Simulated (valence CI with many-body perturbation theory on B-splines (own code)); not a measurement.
Lv⁶⁷⁺: magnetic and hyperfine properties of the levels

Computed by relativistic CI+MBPT: three valence electrons over a frozen Dirac-Fock core [Kr] 4d10, radial functions for each j: 7 s, 7 p, 7 d, 7 f, 4 g, 2 h, with the one-electron correlation potential Σ1, the two-electron term Σ2, the three-electron term Σ3, Breit, model QED; selected CI, second order for the rest, scaled by the run's own slope (own B-spline code, finite nucleus).

The last digits are not significant, and no measured levels were compared; by estimate large intervals hold to a few tenths of a per cent, small ones and those within an open d or f shell to about a per cent. The list stops below the first excitations out of the core. Only levels of the ground parity were solved; by the run's estimate the other parity begins above the list, which can be wrong where configurations are misplaced. The start configuration was taken from a lighter ion of the sequence.

A/g_I is the dipole constant over the nuclear g factor μ/I (μ in nuclear magnetons, uniformly magnetised nucleus), B/Q the quadrupole constant per barn. Both hold the static response of the core; the bare values leave it out. Large factors of s and p1/2 electrons are usually good to 5 to 10 %; those of open d and f shells near neutrality can be off by tens of per cent, and small factors of p3/2, d and f electrons come from cancelling terms and can be off by a factor of two or in sign, in half-filled shells by more. B is blank for J = 1/2, where it vanishes, and for nearly pure S terms. Energies count from the lowest level.

Levels are named by their leading jj configuration (3d3/2^4 stands for four electrons in 3d with j = 3/2), which in mixed levels can hold well under half, so a name can repeat and another be missing. Letters in brackets count levels of one name in rising energy.

```tsv
Level	E (eV)	g	A/g_I (MHz)	A/g_I bare	B/Q (MHz/b)	B/Q bare
(4f5/2^3) J=9/2	0.00	0.823	34200	34100	2280	2050
(4f5/2^3) J=3/2	10.89	0.819	34400	34200	-1210	-1070
(4f5/2^3) J=5/2	18.11	0.819	34300	34100	1380	1250
(4f5/2^2 4f7/2) J=11/2 [a]	51.65	0.975	25400	26200	11500	9830
(4f5/2^2 4f7/2) J=9/2 [a]	56.93	0.981	25500	26500	-10700	-9560
(4f5/2^2 4f7/2) J=13/2	61.15	0.983	25400	26300	43200	37900
(4f5/2^2 4f7/2) J=5/2 [a]	61.43	1.001	23700	24600	-23600	-20900
(4f5/2^2 4f7/2) J=7/2 [a]	61.83	0.975	25800	26700	-27000	-23900
(4f5/2^2 4f7/2) J=3/2 [a]	61.88	1.218	11900	14400	-14600	-13300
(4f5/2^2 4f7/2) J=15/2	65.85	0.995	25000	26100	73100	64100
(4f5/2^2 4f7/2) J=7/2 [b]	67.24	1.063	20000	21200	10800	9080
(4f5/2^2 4f7/2) J=5/2 [b]	69.81	1.064	20600	22100	27900	25000
(4f5/2^2 4f7/2) J=1/2	69.90	0.202	74300	71400		
(4f5/2^2 4f7/2) J=3/2 [b]	69.99	1.025	23400	24700	8920	8120
(4f5/2^2 4f7/2) J=11/2 [b]	70.18	1.022	22900	24100	28200	24100
(4f5/2^2 4f7/2) J=9/2 [b]	75.05	1.040	21700	23000	33300	29000
(4f5/2^2 4f7/2) J=7/2 [c]	92.34	1.156	15500	17700	70600	61900
(4f5/2 4f7/2^2) J=13/2 [a]	107.15	1.058	20100	21300	23800	20600
(4f5/2 4f7/2^2) J=9/2 [a]	113.09	1.062	20700	22200	-17200	-14900
(4f5/2 4f7/2^2) J=15/2	114.49	1.068	20100	21500	49200	42700
(4f5/2 4f7/2^2) J=11/2 [a]	114.64	1.097	17900	19300	3280	2240
(4f5/2 4f7/2^2) J=7/2 [a]	115.14	1.073	19300	20600	-26400	-23300
(4f5/2 4f7/2^2) J=3/2 [a]	116.74	1.296	5460	7910	-4800	-3970
(4f5/2 4f7/2^2) J=9/2 [b]	119.96	1.115	16500	17900	16100	13800
(4f5/2 4f7/2^2) J=5/2 [a]	120.04	1.159	14600	16500	-29200	-25800
(4f5/2 4f7/2^2) J=1/2	122.76	0.435	58200	56000		
(4f5/2 4f7/2^2) J=11/2 [b]	122.91	1.065	20600	22100	9410	8190
(4f5/2 4f7/2^2) J=13/2 [b]	123.22	1.041	21800	23000	35100	31200
(4f5/2 4f7/2^2) J=17/2	124.33	1.047	21200	22500	92200	81000
(4f5/2 4f7/2^2) J=3/2 [b]	125.93	0.992	24600	25600	23300	20100
(4f5/2 4f7/2^2) J=5/2 [b]	127.67	0.956	27500	28500	-2210	-1560
(4f5/2 4f7/2^2) J=7/2 [b]	129.42	1.228	8620	10400	58500	51200
(4f5/2 4f7/2^2) J=9/2 [c]	133.94	1.044	22100	23500	16300	14700
(4f5/2 4f7/2^2) J=7/2 [c]	138.28	1.021	24000	25500	18800	16600
(4f5/2 4f7/2^2) J=5/2 [c]	151.66	0.924	30100	31100	61400	53900
(4f7/2^3) J=15/2	165.48	1.110	16700	18000	37300	32400
(4f7/2^3) J=9/2	170.86	1.122	16300	17900	-19700	-17000
(4f7/2^3) J=11/2	174.50	1.123	16300	17900	6310	5540
(4f7/2^3) J=3/2	175.50	1.112	16600	18000	-27800	-24100
(4f7/2^3) J=5/2	186.44	1.077	17900	18900	46100	40000
```

Timing: the calculation behind this took 37 s on one thread of Intel Xeon at 2.3 GHz. The host was shared with other jobs.
